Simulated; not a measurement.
Input:

```yaml
crystal:
  periodic: [false, false, false]
  atoms:
    - { symbol: Al, position_ang: [-0.005157, 0.178844, 0.115281] }
    - { symbol: C, position_ang: [-0.013605, 0.306932, 2.094449] }
    - { symbol: H, position_ang: [-0.940999, -0.084228, 2.550642] }
    - { symbol: H, position_ang: [0.840402, -0.219038, 2.559196] }
    - { symbol: H, position_ang: [0.067959, 1.365325, 2.411434] }
    - { symbol: C, position_ang: [1.719601, 0.094464, -0.858507] }
    - { symbol: H, position_ang: [2.026119, -0.959205, -1.011039] }
    - { symbol: H, position_ang: [1.664854, 0.550241, -1.863158] }
    - { symbol: H, position_ang: [2.545276, 0.582122, -0.310179] }
    - { symbol: C, position_ang: [-1.724802, 0.181574, -0.870901] }
    - { symbol: H, position_ang: [-2.400365, -0.618091, -0.5118] }
    - { symbol: H, position_ang: [-2.270934, 1.13209, -0.714682] }
    - { symbol: H, position_ang: [-1.605275, 0.050409, -1.961045] }
    - { symbol: H, position_ang: [-0.185433, -3.072672, 0.659674] }
    - { symbol: H, position_ang: [-0.145839, -2.632567, 1.264835] }
basis:
  gaussian: { orbitals: "6-31G*" }
hamiltonian:
  xc: blyp
  dispersion: d4
neb:
  order_check: false
  images: 7
  f_tol: 0.05
  max_iterations: 60
  final_atoms:
    - { symbol: Al, position_ang: [-0.05789343, -0.95992025, -0.59630196] }
    - { symbol: C, position_ang: [-0.03922237, -0.05006361, 2.41839013] }
    - { symbol: H, position_ang: [-0.34331521, 0.02259554, 3.4741332] }
    - { symbol: H, position_ang: [0.97368734, 0.36035757, 2.29427657] }
    - { symbol: H, position_ang: [-0.75336307, 0.52448275, 1.80665944] }
    - { symbol: C, position_ang: [1.71761927, -0.11337906, -0.80533553] }
    - { symbol: H, position_ang: [2.12699531, -0.31614703, -1.81484592] }
    - { symbol: H, position_ang: [1.68794876, 0.98457378, -0.6900861] }
    - { symbol: H, position_ang: [2.45565442, -0.51190403, -0.08621221] }
    - { symbol: C, position_ang: [-1.73882243, -0.00183181, -1.01162585] }
    - { symbol: H, position_ang: [-2.5732183, -0.32188467, -0.36241941] }
    - { symbol: H, position_ang: [-1.64543648, 1.0952053, -0.93013958] }
    - { symbol: H, position_ang: [-2.05712073, -0.21634525, -2.05059963] }
    - { symbol: H, position_ang: [-0.1331687, -2.52310426, -0.22625932] }
    - { symbol: H, position_ang: [-0.04854236, -1.11643498, 2.13456617] }
  initial_path:
    images:
      - { positions_ang: [[-0.005157, 0.178844, 0.115281], [-0.013605, 0.306932, 2.094449], [-0.940999, -0.084228, 2.550642], [0.840402, -0.219038, 2.559196], [0.067959, 1.365325, 2.411434], [1.719601, 0.094464, -0.858507], [2.026119, -0.959205, -1.011039], [1.664854, 0.550241, -1.863158], [2.545276, 0.582122, -0.310179], [-1.724802, 0.181574, -0.870901], [-2.400365, -0.618091, -0.5118], [-2.270934, 1.13209, -0.714682], [-1.605275, 0.050409, -1.961045], [-0.185433, -3.072672, 0.659674], [-0.145839, -2.632567, 1.264835]] }
      - { positions_ang: [[-0.0037092, 0.13395363, 0.08632184], [-0.00981608, 0.23152828, 2.15069583], [-0.95549191, -0.13803195, 2.58576289], [0.82200721, -0.34114824, 2.59226934], [0.11027899, 1.28043508, 2.48037305], [1.71625942, 0.06854651, -0.89043294], [2.02762229, -0.9836497, -1.04673292], [1.6414189, 0.53686103, -1.88858768], [2.52844012, 0.56853022, -0.33166181], [-1.72003762, 0.1368422, -0.89939918], [-2.36754424, -0.6948938, -0.57211417], [-2.27989177, 1.07037545, -0.70639924], [-1.58003125, 0.05028416, -1.98963375], [-0.1999264, -2.74134099, 0.642402], [-0.15777647, -2.32209188, 1.34133674]] }
      - { positions_ang: [[-0.00226139, 0.08906327, 0.05736268], [-0.00602715, 0.15612457, 2.20694266], [-0.96998482, -0.19183589, 2.62088379], [0.80361242, -0.46325849, 2.62534269], [0.15259898, 1.19554516, 2.54931209], [1.71291784, 0.04262903, -0.92235887], [2.02912558, -1.00809439, -1.08242684], [1.6179838, 0.52348106, -1.91401737], [2.51160425, 0.55493843, -0.35314463], [-1.71527324, 0.0921104, -0.92789736], [-2.33472349, -0.77169661, -0.63242834], [-2.28884955, 1.0086609, -0.69811648], [-1.5547875, 0.05015932, -2.0182225], [-0.21441981, -2.41000999, 0.62513], [-0.16971394, -2.01161676, 1.41783847]] }
      - { positions_ang: [[-0.00081359, 0.0441729, 0.02840352], [-0.00223823, 0.08072085, 2.2631895], [-0.98447772, -0.24563984, 2.65600468], [0.78521763, -0.58536873, 2.65841603], [0.19491897, 1.11065523, 2.61825114], [1.70957626, 0.01671154, -0.95428481], [2.03062887, -1.03253909, -1.11812075], [1.5945487, 0.51010109, -1.93944705], [2.49476837, 0.54134665, -0.37462744], [-1.71050886, 0.0473786, -0.95639554], [-2.30190273, -0.84849941, -0.6927425], [-2.29780732, 0.94694635, -0.68983372], [-1.52954375, 0.05003448, -2.04681126], [-0.22891321, -2.07867898, 0.607858], [-0.18165141, -1.70114164, 1.49434021]] }
      - { positions_ang: [[0.00063421, -0.00071747, -0.00055564], [0.0015507, 0.00531714, 2.31943633], [-0.99897063, -0.29944379, 2.69112558], [0.76682284, -0.70747897, 2.69148937], [0.23723897, 1.02576531, 2.68719018], [1.70623468, -0.00920595, -0.98621075], [2.03213216, -1.05698378, -1.15381467], [1.5711136, 0.49672111, -1.96487674], [2.47793249, 0.52775486, -0.39611026], [-1.70574448, 0.0026468, -0.98489372], [-2.26908198, -0.92530221, -0.75305667], [-2.3067651, 0.88523179, -0.68155096], [-1.5043, 0.04990965, -2.07540001], [-0.24340661, -1.74734797, 0.59058601], [-0.19358888, -1.39066653, 1.57084195]] }
      - { positions_ang: [[-0.0139977, -0.24051816, -0.14949222], [-0.00864257, -0.00852805, 2.34417478], [-0.83505678, -0.21893395, 2.88687748], [0.81853897, -0.44051984, 2.59218617], [-0.01041154, 0.90044467, 2.4670575], [1.70908083, -0.03524922, -0.94099194], [2.05584795, -0.87177459, -1.31907248], [1.60032239, 0.61868428, -1.64617908], [2.47236297, 0.26784014, -0.31863575], [-1.71401396, 0.00152715, -0.99157675], [-2.34511606, -0.77444783, -0.65539735], [-2.14143294, 0.93772517, -0.74369811], [-1.64250518, -0.01665408, -2.06919991], [-0.21584714, -1.94128704, 0.38637468], [-0.15732725, -1.32210864, 1.711773]] }
      - { positions_ang: [[-0.02862961, -0.48031886, -0.2984288], [-0.01883584, -0.02237324, 2.36891323], [-0.67114292, -0.13842412, 3.08262939], [0.87025509, -0.1735607, 2.49288297], [-0.25806205, 0.77512403, 2.24692481], [1.71192698, -0.0612925, -0.89577314], [2.07956374, -0.68656541, -1.4843303], [1.62953118, 0.74064745, -1.32748142], [2.46679346, 0.00792542, -0.24116123], [-1.72228345, 0.00040749, -0.99825978], [-2.42115014, -0.62359344, -0.55773804], [-1.97610079, 0.99021855, -0.80584527], [-1.78071036, -0.0832178, -2.06299982], [-0.18828766, -2.13522612, 0.18216335], [-0.12106562, -1.25355075, 1.85270406]] }
      - { positions_ang: [[-0.04326152, -0.72011955, -0.44736538], [-0.0290291, -0.03621843, 2.39365168], [-0.50722906, -0.05791429, 3.27838129], [0.92197121, 0.09339843, 2.39357977], [-0.50571256, 0.64980339, 2.02679212], [1.71477312, -0.08733578, -0.85055433], [2.10327952, -0.50135622, -1.64958811], [1.65873997, 0.86261062, -1.00878376], [2.46122394, -0.2519893, -0.16368672], [-1.73055294, -0.00071216, -1.00494282], [-2.49718422, -0.47273906, -0.46007872], [-1.81076864, 1.04271192, -0.86799242], [-1.91891555, -0.14978152, -2.05679973], [-0.16072818, -2.32916519, -0.02204799], [-0.08480399, -1.18499286, 1.99363511]] }
      - { positions_ang: [[-0.05789343, -0.95992025, -0.59630196], [-0.03922237, -0.05006361, 2.41839013], [-0.34331521, 0.02259554, 3.4741332], [0.97368734, 0.36035757, 2.29427657], [-0.75336307, 0.52448275, 1.80665944], [1.71761927, -0.11337906, -0.80533553], [2.12699531, -0.31614703, -1.81484592], [1.68794876, 0.98457378, -0.6900861], [2.45565442, -0.51190403, -0.08621221], [-1.73882243, -0.00183181, -1.01162585], [-2.5732183, -0.32188467, -0.36241941], [-1.64543648, 1.0952053, -0.93013958], [-2.05712073, -0.21634525, -2.05059963], [-0.1331687, -2.52310426, -0.22625932], [-0.04854236, -1.11643498, 2.13456617]] }
```

Launched with:

```bash
$ dft run input.yaml --threads 2 --pin off --max-ram 3072MiB --backend cpu --events-out ev --progress --plain --runs-dir out
```

Hardware: 2 threads of Arm Neoverse N1, on a shared host.

Roughly how long does this run take, and how much memory?

7.5 min, with a peak of 0.14 GiB, for 22 band iterations.
